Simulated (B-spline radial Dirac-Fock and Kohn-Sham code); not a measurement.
**Characteristic X-ray lines: Cm³⁺**

System: the Cm³⁺ ion in the configuration [Rn] 5f5 7s2 (not the ground configuration).

Input file task.json (cfg lists n, l and occupation; rrms is the nuclear radius in fm):

```json
{"items": [{
  "Z": 96,
  "q": 3,
  "cfg": [[1, 0, 2], [2, 0, 2], [2, 1, 6], [3, 0, 2], [3, 1, 6], [3, 2, 10], [4, 0, 2], [4, 1, 6], [4, 2, 10], [4, 3, 14], [5, 0, 2], [5, 1, 6], [5, 2, 10], [5, 3, 5], [6, 0, 2], [6, 1, 6], [7, 0, 2]],
  "A": 247,
  "rrms": 5.8153,
  "do": ["binding"]
}]}
```

Run with: `python xray_run.py task.json out`

These are calculated numbers from a radial B-spline solver; the model is ΔSCF Dirac-Fock with Breit, self-energy and vacuum polarisation, finite nucleus, configuration average. A line energy is the difference of two single-hole energies; the list is a selection of electric-dipole transitions between resolved j subshells. No correlation.

```tsv
line	energy (eV)	wavelength (Å)
Kβ2'	127014.6	0.097614
Kβ2''	126719.0	0.097842
Kβ1	123380.9	0.10049
Kβ3	122281.0	0.10139
Kα1	109258.8	0.11348
Kα2	104576.6	0.11856
Lγ4	24290.9	0.51041
Lγ6	23524.8	0.52704
Lγ3	23317.9	0.53171
Lγ2	23022.4	0.53854
Lγ1	22727.1	0.54553
Lγ5	21959.7	0.56460
```
